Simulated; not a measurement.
`C[CH2][Ga]([Cl])[O]C(C)C` → `CC(C)[O][GaH][Cl]` + `C=C`  (β-hydride elimination)

Isolated molecules relaxed with PBE0-D4/def2-TZVP; ΔE leaves out vibrations. CBS: MP2 limit from def2 TZ/QZ plus the TZ coupled-cluster correction, frozen cores. This one scheme is used for every species. DFT in def2-TZVPP. For Ga outer-core shells are correlated without core-valence functions, which leaves a few kJ/mol of doubt a bond. Scalar relativity is left out up to krypton. One conformer a species, not always the lowest.

`C[CH2][Ga]([Cl])[O]C(C)C`:

```xyz
20

C     2.647    1.632    1.098
C     2.339    1.511   -0.390
Ga    0.725    0.487   -0.796
Cl    0.115    0.120   -2.837
O    -0.264   -0.159    0.526
C    -1.454   -0.921    0.489
C    -2.587   -0.147   -0.157
C    -1.227   -2.268   -0.173
H     1.834    2.120    1.640
H     2.796    0.655    1.561
H     3.555    2.219    1.264
H     2.212    2.495   -0.853
H     3.161    1.034   -0.932
H    -1.715   -1.096    1.541
H    -2.715    0.820    0.335
H    -3.528   -0.697   -0.078
H    -2.384    0.024   -1.218
H    -0.990   -2.142   -1.233
H    -2.120   -2.893   -0.098
H    -0.401   -2.793    0.312
```

`CC(C)[O][GaH][Cl]`:

```xyz
14

C     0.769   -0.460   -1.241
C     0.794   -0.091    0.230
C     0.024   -1.077    1.086
O     0.339    1.235    0.435
Ga   -1.244    1.949    0.119
Cl   -2.826    0.743   -0.698
H    -0.259   -0.506   -1.612
H     1.229   -1.438   -1.402
H     1.322    0.277   -1.827
H     1.839   -0.084    0.566
H     0.053   -0.773    2.135
H    -1.020   -1.137    0.766
H     0.458   -2.077    1.009
H    -1.479    3.441    0.434
```

`C=C`:

```xyz
6

C     0.047   -0.474    0.459
C    -0.047    0.474   -0.459
H     0.634   -1.371    0.293
H    -0.459   -0.393    1.415
H    -0.634    1.371   -0.293
H     0.459    0.393   -1.415
```

| species | PBE0 energy (Eh) |
| --- | --- |
| `C[CH2][Ga]([Cl])[O]C(C)C` | -2657.51945 |
| `CC(C)[O][GaH][Cl]` | -2578.95093 |
| `C=C` | -78.51356 |

(1) Work out ΔE.

Largest T1 diagnostic among the species: 0.013.

## Answers

(1) ΔE = (-2578.95093) + (-78.51356) − (-2657.51945) = 0.05496 Eh = +1.50 eV. CCSD(T)/CBS gives +1.46 eV.

From PBE to PBE0 (25 % exact exchange), in def2-TZVPP and without D4, ΔE moves by +0.10 eV. The D4 term adds +0.16 eV with B3LYP and +0.09 eV with PBE0; it sums over pairs of atoms, weighted by their polarisabilities, and B3LYP, whose exchange is more repulsive, gets the larger term. In def2-TZVPP, CCSD(T) changes the Hartree–Fock value by +0.36 eV (the triples alone add +0.02 eV) and MP2 changes it by +0.51 eV.

B3LYP here is the variant with VWN-RPA as its local correlation; programs differ in this.

Wall times of runs on species here (6 to 20 atoms): PBE0-D4/def2-TZVPP single point (3 runs), 0.5 to 8.5 s each on 2 to 4 threads, plus one NVIDIA H100 GPU for 2 of the runs; PBE0-D4/def2-TZVP vibrational analysis, 12 s on 2 threads; CCSD(T)/def2-TZVPP single point (3 runs), 2.7 to 51 s each on 2 to 4 threads, plus one NVIDIA H100 GPU for 2 of the runs; PBE0-D4/def2-TZVP relaxation (3 runs), 2.9 to 45 s each on 2 to 4 threads, plus one NVIDIA H100 GPU for 2 of the runs. The processor was AMD EPYC 7R13. The hosts and some GPUs were shared, and the program was a development build.
